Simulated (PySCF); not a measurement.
Problem. Write Cartesian coordinates for `CCC/C(F)=C(\C)F` as optimised with GFN2-xTB.

Solution. 
```
atom  x, y, z in Å
C1     2.5773    0.6689   -0.2313
C2     1.4336   -0.2747    0.1149
C3     0.2307   -0.0470   -0.8103
C4    -0.8965   -0.9694   -0.4804
F5    -0.7378   -2.2129   -0.9986
C6    -1.9704   -0.7112    0.2577
C7    -2.3378    0.5671    0.9295
F8    -2.8929   -1.6875    0.4455
H9     3.4273    0.4932    0.4229
H10    2.2654    1.7051   -0.1177
H11    2.8982    0.5187   -1.2597
H12    1.1255   -0.1192    1.1511
H13    1.7673   -1.3091    0.0161
H14    0.5357   -0.2452   -1.8402
H15   -0.1015    0.9883   -0.7452
H16   -3.1520    1.0535    0.3915
H17   -2.6904    0.3474    1.9360
H18   -1.4904    1.2403    0.9866
```

Orientation and origin are arbitrary. Atoms count from 1 in this order. The 5 C–C bonds span 1.328 Å (C4=C6, drawn double) to 1.535 Å (C2–C3, drawn single), a spread of 0.207 Å. Of the pairs four or more bonds apart, H15···H18 is among the closest relative to their van der Waals radii: 2.23 Å, 93 % of the sum of Bondi's values.

Bonds between heavy atoms (Å): C1–C2 1.523, C2–C3 1.535, C3–C4 1.493, C4–F5 1.357, C4=C6 1.328, C6–C7 1.490, C6–F8 1.356.

The geometry is computed with GFN2-xTB (gas phase).

Point group: C1 (no symmetry element, even within 0.4 Å). GFN2-xTB frequencies: not computed here. One conformer, not necessarily the lowest (C1–C2–C3–C4 180°, C2–C3–C4–F5 -80°).

Cost: the TDDFT B3LYP/def2-SVPD run behind this (18 atoms in its input) took 69 s on one thread (processor not recorded).
